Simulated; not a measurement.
Reactions of `CCBBO`.

Calculated with an electronic-structure code (gas phase, PBE0-D4/def2-TZVP geometries, no zero-point term in ΔE). CBS: MP2 limit from def2 TZ/QZ plus the TZ coupled-cluster correction, frozen cores. This one scheme is used for every species. Each species was taken in one conformer, which may not be the lowest.

(1) Order these by ΔE at CCSD(T)/CBS, lowest first. (Best estimate.)
A. `CCBBO` + CH₃SH → `CCBSC` + `BO`
B. `CCBBO` + CH₄ → `CBBO` + `CC`
C. `CCBBO` → `BCC(B)O`
D. `CCBBO` + `CS[SiH3]` → `CCBS[SiH3]` + `CBO`

Largest T1 diagnostic: 0.014, for `BO`.

Results:

(1) D (-188.1 kJ/mol), A (-132.6 kJ/mol), B (+0.8 kJ/mol), C (+203.7 kJ/mol).

Wall times of runs on species here: PBE0-D4/def2-TZVP vibrational analysis (8 runs), 1.7 s to 2.7 min each. They ran on 2 to 4 threads of Arm Neoverse V2 or Intel Xeon 6975P-C (where recorded). Some shared hosts; development build.
